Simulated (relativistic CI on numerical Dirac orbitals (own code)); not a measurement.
Inner-shell lines of Mt⁷⁹⁺

These numbers are calculated, not measured: Dirac-Coulomb-Breit CI, KLI orbitals optimised for each configuration, QED by a radiative potential, unscaled Slater integrals (own radial code, finite nucleus).

CI space (outside the closed core [Ar]): 3d¹⁰4s², 3d⁹4s²4p, 3d⁹4s²4f, 3d⁹4s²5p, 3d⁹4s4p², 3d¹⁰4s4p, 3d⁹4s4p4f. Levels of other configurations are missing.

The table holds the strongest lines. The upper levels have an inner-shell vacancy. Auger decay, open to those above the ionisation limit, is not computed, and radiative decays to configurations outside the model are missing too. Absolute energies can be off by a few tenths of a per cent, so close lines can change order. LS names give the leading component, which can be well under half, for lower levels too. Brackets number the levels in order of energy.

| E (eV) | Upper | Lower | A (s⁻¹) | gA (s⁻¹) |
| --- | --- | --- | --- | --- |
| 5557.5 | 3d⁹4s4p4f ³P0 [107] | 3d¹⁰4s4p ³P°1 [3] | 1.83e+15 | 1.83e+15 |
| 5557.5 | 3d⁹4s4p4f ³D1 [106] | 3d¹⁰4s4p ³P°0 [2] | 1.81e+15 | 5.43e+15 |
| 5557.9 | 3d⁹4s4p4f ³D2 [108] | 3d¹⁰4s4p ³P°1 [3] | 1.82e+15 | 9.08e+15 |
| 5557.9 | 3d⁹4s4p4f ³D1 [109] | 3d¹⁰4s4p ³P°1 [3] | 1.82e+15 | 5.46e+15 |
| 5559.7 | 3d⁹4s4p4f ³D3 [249] | 3d¹⁰4s4p ³P°2 [4] | 4.01e+14 | 2.81e+15 |
| 5560.6 | 3d⁹4s²4f ¹P°1 [63] | 3d¹⁰4s² ¹S0 [1] | 1.85e+15 | 5.54e+15 |
| 5560.6 | 3d⁹4s4p4f ³P2 [250] | 3d¹⁰4s4p ³P°2 [4] | 6.71e+14 | 3.36e+15 |
| 5562.5 | 3d⁹4s4p4f ¹D2 [255] | 3d¹⁰4s4p ¹P°1 [5] | 1.81e+15 | 9.03e+15 |
| 5562.5 | 3d⁹4s4p4f ³D3 [252] | 3d¹⁰4s4p ³P°2 [4] | 1.43e+15 | 9.98e+15 |
| 5562.6 | 3d⁹4s4p4f ¹P1 [256] | 3d¹⁰4s4p ¹P°1 [5] | 1.86e+15 | 5.59e+15 |
| 5562.8 | 3d⁹4s4p4f ³P2 [253] | 3d¹⁰4s4p ³P°2 [4] | 1.15e+15 | 5.73e+15 |
| 5566.3 | 3d⁹4s4p4f ³P1 [254] | 3d¹⁰4s4p ³P°2 [4] | 1.80e+15 | 5.40e+15 |
| 5566.7 | 3d⁹4s4p4f ³P0 [257] | 3d¹⁰4s4p ¹P°1 [5] | 1.90e+15 | 1.90e+15 |
| 5905.2 | 3d⁹4s4p4f ³D1 [295] | 3d¹⁰4s4p ¹P°1 [5] | 2.33e+14 | 6.98e+14 |
| 5905.6 | 3d⁹4s4p4f ⁵D2 [143] | 3d¹⁰4s4p ³P°1 [3] | 1.22e+14 | 6.08e+14 |
| 5910.8 | 3d⁹4s4p4f ³F2 [277] | 3d¹⁰4s4p ³P°2 [4] | 1.61e+14 | 8.07e+14 |
| 5912.5 | 3d⁹4s4p4f ³D2 [144] | 3d¹⁰4s4p ³P°1 [3] | 1.84e+15 | 9.19e+15 |
| 5912.6 | 3d⁹4s4p4f ³F2 [302] | 3d¹⁰4s4p ¹P°1 [5] | 1.50e+14 | 7.52e+14 |
| 5913.0 | 3d⁹4s4p4f ³D1 [142] | 3d¹⁰4s4p ³P°0 [2] | 2.03e+15 | 6.09e+15 |
| 5915.1 | 3d⁹4s4p4f ³P1 [146] | 3d¹⁰4s4p ³P°1 [3] | 1.86e+15 | 5.57e+15 |
| 5915.9 | 3d⁹4s4p4f ³G3 [279] | 3d¹⁰4s4p ³P°2 [4] | 1.32e+14 | 9.24e+14 |
| 5916.7 | 3d⁹4s4p4f ³P0 [148] | 3d¹⁰4s4p ³P°1 [3] | 2.18e+15 | 2.18e+15 |
| 5917.9 | 3d⁹4s4p4f ³D3 [280] | 3d¹⁰4s4p ³P°2 [4] | 1.19e+15 | 8.36e+15 |
| 5918.1 | 3d⁹4s4p4f ³P2 [281] | 3d¹⁰4s4p ³P°2 [4] | 1.89e+15 | 9.45e+15 |
| 5919.0 | 3d⁹4s²4f ¹P°1 [125] | 3d¹⁰4s² ¹S0 [1] | 2.16e+15 | 6.48e+15 |
| 5920.7 | 3d⁹4s4p4f ³S1 [284] | 3d¹⁰4s4p ³P°2 [4] | 2.12e+15 | 6.37e+15 |
| 5922.2 | 3d⁹4s4p4f ¹D2 [304] | 3d¹⁰4s4p ¹P°1 [5] | 1.83e+15 | 9.13e+15 |
| 5922.2 | 3d⁹4s4p4f ¹P1 [305] | 3d¹⁰4s4p ¹P°1 [5] | 1.90e+15 | 5.71e+15 |
| 5926.1 | 3d⁹4s4p4f ³P1 [151] | 3d¹⁰4s4p ³P°1 [3] | 2.12e+14 | 6.37e+14 |
| 5926.3 | 3d⁹4s4p4f ³P0 [308] | 3d¹⁰4s4p ¹P°1 [5] | 2.02e+15 | 2.02e+15 |
| 5926.8 | 3d⁹4s4p4f ³F2 [309] | 3d¹⁰4s4p ¹P°1 [5] | 7.16e+13 | 3.58e+14 |
| 5928.2 | 3d⁹4s4p4f ³D2 [153] | 3d¹⁰4s4p ³P°1 [3] | 1.66e+14 | 8.31e+14 |
| 5930.4 | 3d⁹4s4p4f ³P2 [289] | 3d¹⁰4s4p ³P°2 [4] | 6.55e+13 | 3.28e+14 |
| 5931.8 | 3d⁹4s4p4f ³D3 [291] | 3d¹⁰4s4p ³P°2 [4] | 6.53e+14 | 4.57e+15 |
| 5934.4 | 3d⁹4s4p4f ³G3 [294] | 3d¹⁰4s4p ³P°2 [4] | 7.71e+13 | 5.40e+14 |

The calculation behind this needed 0.71 s of wall time on one thread (processor not recorded).
